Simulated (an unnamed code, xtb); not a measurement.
**Two isomers of B2F2H5P**

Structure I: `FB(F)[BH2-][PH3+]`, a singlet. Structure II: `[BH3-][PH2+]B(F)F`, a singlet. Both are isolated molecules in the gas phase, relaxed with B3LYP-D3(BJ)/def2-SVP; the shapes shown needn't be the lowest conformers.

I (Å):

```yaml
atoms:
  - { symbol: B, position_ang: [0.1283, -0.2158, -0.8324] }
  - { symbol: B, position_ang: [-0.8846, 0.0292, 0.5088] }
  - { symbol: F, position_ang: [0.6030, 0.7895, -1.5915] }
  - { symbol: F, position_ang: [0.5304, -1.4166, -1.2366] }
  - { symbol: P, position_ang: [-1.1664, 1.9366, 0.6732] }
  - { symbol: H, position_ang: [-0.3834, -0.2940, 1.5733] }
  - { symbol: H, position_ang: [-2.0069, -0.4297, 0.3709] }
  - { symbol: H, position_ang: [-1.7613, 2.6022, -0.4250] }
  - { symbol: H, position_ang: [-0.0227, 2.7480, 0.8649] }
  - { symbol: H, position_ang: [-1.9876, 2.4065, 1.7271] }
```

II (Å):

```xyz
10

B    -2.2311    1.0591    0.5806
B     0.9480    0.3071    0.4310
F     1.1929   -0.9826    0.4021
F     1.7181    1.0875    1.1536
P    -0.5859    1.0373   -0.5084
H    -3.0772    1.5389   -0.1495
H    -1.9031    1.7530    1.5276
H    -2.3785   -0.1214    0.8467
H    -0.0986    2.2794   -0.9835
H    -0.6047    0.2846   -1.7080
```

Quicker runs give these differences E(II) − E(I): GFN2-xTB −0.131 eV; HF/STO-3G −0.492 eV (at GFN2-xTB geometries); r2SCAN-D4/def2-SVP +0.156 eV (at GFN2-xTB geometries).

Q: Estimate E(II) − E(I) at the level CCSD(T)/def2-SVP + ΔMP2/def2-TZVPP.

A: Calculated at CCSD(T)/def2-SVP + ΔMP2/def2-TZVPP: E(II) − E(I) = +0.160 eV, so structure I lies lower.

The same difference at several levels:

```csv
level,geometry,E(II) − E(I) (eV),departure from the last row (eV),"job, with rough time for the two"
GFN2-xTB,GFN2-xTB,−0.131,−0.291,optimisation
HF/STO-3G,GFN2-xTB,−0.492,−0.652,"single point, 1.2 s"
r2SCAN-D4/def2-SVP,GFN2-xTB,+0.156,−0.004,"single point, 7.8 s"
B3LYP-D3(BJ)/def2-SVP,B3LYP-D3(BJ)/def2-SVP,+0.135,−0.025,"optimisation, 1.9 min"
HF/def2-SVP,B3LYP-D3(BJ)/def2-SVP,+0.170,+0.010,part of the CCSD(T) run
MP2/def2-SVP,B3LYP-D3(BJ)/def2-SVP,+0.166,+0.006,part of the CCSD(T) run
CCSD(T)/def2-SVP,B3LYP-D3(BJ)/def2-SVP,+0.174,+0.014,single point
CCSD(T)/def2-SVP + ΔMP2/def2-TZVPP,B3LYP-D3(BJ)/def2-SVP,+0.160,,"single point, 76 s"
```

As drawn, II has 1 B–P, 1 B–H in place of 1 B–B, 1 P–H.

GFN2-xTB, HF/STO-3G put the two in the other order. The largest departure from CCSD(T)/def2-SVP + ΔMP2/def2-TZVPP is that of HF/STO-3G, 0.652 eV. The last row adds to CCSD(T) the change of the MP2 difference between the two basis sets, here −0.014 eV.

With harmonic frequencies from B3LYP-D3(BJ)/def2-SVP (ideal gas, rigid rotor, one conformer each, 298.15 K, 1 atm): on the last row, ΔE + ΔZPE = +0.151 eV. A mode under 50 cm⁻¹ makes harmonic enthalpies and free energies unreliable, so none is given.

The correlated steps freeze 9 core orbitals. Programs: unnamed code, xtb 6.7.1; the last row on 2 threads of AMD EPYC (Zen 3) on a shared host.
